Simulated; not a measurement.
Program: an electronic-structure code.

Input file:

```yaml
crystal:
  lattice:
    - [10.04, 0.0, 0.0]
    - [0.0, 10.04, 0.0]
    - [0.0, 0.0, 10.04]
  atoms:
    - { symbol: Ba, position: [0.02067605, -0.00013976, 0.01316743] }
    - { symbol: Ba, position: [0.48731318, -0.0002183, 0.00931769] }
    - { symbol: Ba, position: [-0.009774, 0.49978486, -0.01128214] }
    - { symbol: Ba, position: [0.02051292, -0.00014183, 0.48598906] }
    - { symbol: Ba, position: [0.2309664, 0.23740029, 0.24972579] }
    - { symbol: Ba, position: [0.50550272, 0.49984277, 0.00649309] }
    - { symbol: Ba, position: [0.48742775, -0.00021744, 0.49007526] }
    - { symbol: Ba, position: [0.76140593, 0.24108567, 0.24957494] }
    - { symbol: Ba, position: [-0.00986622, 0.49978468, 0.51059286] }
    - { symbol: Ba, position: [0.23087558, 0.76220695, 0.24972892] }
    - { symbol: Ba, position: [0.26001491, 0.26082336, 0.74956835] }
    - { symbol: Ba, position: [0.50568891, 0.4998401, 0.49284126] }
    - { symbol: Ba, position: [0.76144296, 0.75859927, 0.24957518] }
    - { symbol: Ba, position: [0.74481354, 0.24217371, 0.74968825] }
    - { symbol: Ba, position: [0.25997018, 0.73881003, 0.74956692] }
    - { symbol: Ba, position: [0.74490485, 0.75749295, 0.74968895] }
    - { symbol: C, position: [0.12735264, -0.0001566, 0.24964519] }
basis:
  ecutwfc: 420.0
kpoints:
  mp_grid: { grid: [2, 2, 2] }
hamiltonian:
  xc: pbe
scf:
  occupations: { method: gaussian, width: 0.15 }
  lower_state_search: "off"
  max_iter: 3
neb:
  images: 6
  f_tol: 0.05
  max_iterations: 8
  order_check: false
  climbing: immediate
  final_atoms:
    - { symbol: Ba, position: [0.00010438, 0.02299915, 0.01125154] }
    - { symbol: Ba, position: [0.50020908, -0.01102915, -0.01294435] }
    - { symbol: Ba, position: [0.00021019, 0.48477775, 0.01082535] }
    - { symbol: Ba, position: [0.00010759, 0.02264057, 0.48795539] }
    - { symbol: Ba, position: [0.23907465, 0.2278778, 0.24975331] }
    - { symbol: Ba, position: [0.5001605, 0.50648525, 0.00818594] }
    - { symbol: Ba, position: [0.50020771, -0.01111518, 0.51209799] }
    - { symbol: Ba, position: [0.76126945, 0.22803289, 0.24974984] }
    - { symbol: Ba, position: [0.00021247, 0.48477023, 0.48839177] }
    - { symbol: Ba, position: [0.23936277, 0.76446678, 0.2495204] }
    - { symbol: Ba, position: [0.2628414, 0.26104491, 0.74951758] }
    - { symbol: Ba, position: [0.50016583, 0.50669307, 0.49110863] }
    - { symbol: Ba, position: [0.76096672, 0.7644583, 0.24951802] }
    - { symbol: Ba, position: [0.73752987, 0.26108628, 0.74951951] }
    - { symbol: Ba, position: [0.24122348, 0.74363178, 0.74961577] }
    - { symbol: Ba, position: [0.75907754, 0.74353806, 0.74961132] }
    - { symbol: C, position: [0.00013259, 0.1261507, 0.2496917] }
```

Command:

```bash
$ dft run input.yaml --threads 4 --pin off --max-ram 10240MiB --backend cpu --events-out ev --progress --plain --runs-dir out
```

Q: What happens when this is run?

A: The run did not converge.

```
[...]
Error: did not converge after 3 iterations: dr2 = 6.65e-2 (threshold 1.00e-7), under the density mixer `msr1`, which `scf.mixing.algorithm: auto` chose by the deck's other keys (type `scf.mixing.algorithm: msr1` to keep it); raise `scf.max_iter`, which need not help a stalled SCF, or adjust the mixing (`scf.mixing`) or, under a smearing, its width (`scf.occupations.width`, in either direction: another width is another result); this run sums exchange and correlation on more points than the dense …
```

The run behind this (17 atoms in its input, 3 SCF iterations) lasted 7.4 s of wall time on 4 threads of Arm Neoverse V2, with a peak memory of 2.6 GiB. The host was shared, so the time is rough. The program was a development build.
